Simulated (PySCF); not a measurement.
Computed properties of C3H9NSi, SMILES [SiH3][C@H]1CCN1

C3H9NSi, SMILES [SiH3][C@H]1CCN1. Geometry: PBE0-D3(BJ)/def2-SVP. The structure was generated by enumeration; whether it is a known compound was not checked. One conformer was computed; it need not be the lowest. All values are computed for the isolated molecule unless a solvent is named; none is compared with measurement here.

**Structure.** All 36 harmonic modes at PBE0-D3(BJ)/def2-SVP (PySCF) are real, so it is a minimum. With heavy atoms numbered as in [SiH3:1][C@H:2]1[CH2:3][CH2:4][NH:5]1, the shortest bond between them is C4–N5 at 1.464 Å and the longest Si1–C2 at 1.893 Å.

**Vibrations.** The strongest infrared lines (harmonic, unscaled, degenerate partners summed) lie at 906 cm⁻¹ (131 km/mol, H 77 %, C 17 %), 2210 cm⁻¹ (122 km/mol, H 97 %), 930 cm⁻¹ (104 km/mol, H 63 %, C 27 %). The softest mode is at 125 cm⁻¹ and the zero-point energy is 72.0 kcal/mol.

**Electronic structure.** ωB97X/def2-TZVP (PySCF) places the frontier levels at -8.86 and 2.70 eV, a gap of 11.56 eV, and gives a dipole moment of 1.82 D and a mean polarisability of 68.8 bohr³. PBE/def2-TZVP (PySCF) at the same geometry gives -5.09 and -0.08 eV, so its gap is 6.55 eV narrower. An orbital gap is neither the optical nor the fundamental gap.

**Excitations.** TDA-CAM-B3LYP/def2-SVPD (PySCF) has S1 at 5.93 eV (209 nm, f = 0.005, weak); the most intense of the 10 singlets computed lies at 7.34 eV (f = 0.09). T1 (TDA) is at 5.62 eV, 0.31 eV under S1. TDA-PBE/def2-SVPD (PySCF) puts S1 at 4.97 eV. No vertical singlet excitation falls in the visible range (under 3.1 eV).

**NMR.** GIAO shifts at B3LYP/pcSseg-1 (PySCF) (non-relativistic, atoms alike by connectivity averaged): ¹³C from 30.4 to 56.2 ppm against TMS; ¹H from 0.5 to 4.1 ppm against TMS; ²⁹Si at -64.0 ppm against TMS.

**Solvation.** SMD-M06-2X/6-31G* (PySCF) gives -1.8 kcal/mol in water, -4.1 kcal/mol in chloroform, -3.4 kcal/mol in cyclohexanone (1 M in both phases, gas-phase geometry); of these solvents chloroform holds the molecule best.
